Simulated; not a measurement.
Reactions of `CO[Si](N)(F)F`.

Computed with an electronic-structure code on PBE0-D4/def2-TZVP structures; ΔE is electronic, products minus reactants. CCSD(T)/CBS adds triple-zeta CCSD(T) − MP2 to the extrapolated MP2 energy (def2 sets, frozen cores). This one scheme is used for every species. One conformer a species, not always the lowest.

(1) Order these by ΔE at CCSD(T)/CBS, lowest first. (An estimate is asked.)
A. `CO[Si](N)(F)F` + `C[SiH](N)O` → `N[SiH](O)[Si](N)(F)F` + `COC`
B. `CO[Si](N)(F)F` + `C#C[SiH](F)F` → `N[Si](F)(F)F` + `C#C[SiH](F)OC`
C. `CO[Si](N)(F)F` + `FCOCCCl` → `CO[Si](N)(F)Cl` + `FCCOCF`
D. `CO[Si](N)(F)F` + H₂ → `N[SiH](F)F` + CH₃OH
E. `CO[Si](N)(F)F` + `CCC(C)=O` → `CCC(=O)CC` + `N[Si](O)(F)F`
F. `CO[Si](N)(F)F` + `C=C[Si](F)(F)F` → `C=C[Si](N)(F)OC` + `F[Si](F)(F)F`

Largest T1 diagnostic: 0.013, for `C#C[SiH](F)F`.

Results:

(1) E (-14.0 kcal/mol), B (-0.4 kcal/mol), F (+4.1 kcal/mol), C (+18.2 kcal/mol), D (+24.0 kcal/mol), A (+54.2 kcal/mol).

Wall times of runs on species here: PBE0-D4/def2-TZVP vibrational analysis (17 runs), 0.15 s to 3.2 min each. They ran on 2 to 4 threads of various AMD EPYC, Arm Neoverse and Intel Xeon processors (where recorded), plus one NVIDIA H100 GPU for one of the runs. Some shared hosts and GPUs; development build.
